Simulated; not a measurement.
Final energies of Ga(Me)2 ([CH3][Ga][CH3]) in kcal/mol relative to the state "doublet", each level at its own relaxed geometry (unnamed code in def2-TZVP; the program runs unrestricted). These are local relaxations, not a global search.

The multiplicity alone is fixed; the levels may sit in different spatial states of the open shells.

The structure taken as zero, at PBE0/def2-TZVP:

```xyz
9

Ga     0.6440    -0.4365     0.7053
C      1.3200     0.1063    -1.0958
H      2.3638    -0.1598    -1.2576
H      1.2108     1.1909    -1.1987
H      0.7049    -0.3683    -1.8667
C     -1.2840    -0.1308     1.1352
H     -1.8948    -0.7266     0.4492
H     -1.5247     0.9241     0.9699
H     -1.5402    -0.3993     2.1592
```
Charge 0, spin multiplicity 2.

| state | ends at PBE0 as | PBE | r2SCAN | B3LYP (VWN5) | PBE0 |
|---|---|---|---|---|---|
| quartet | bonds of the start, bent, 88° (C2v) | 79.4 | 76.4 | 79.5 | (withheld) |
| doublet | bonds of the start, bent, 119° (C1) | 0.0 | 0.0 | 0.0 | 0.0 |

Estimate the withheld PBE0 energies.


- quartet, PBE0: 79.7
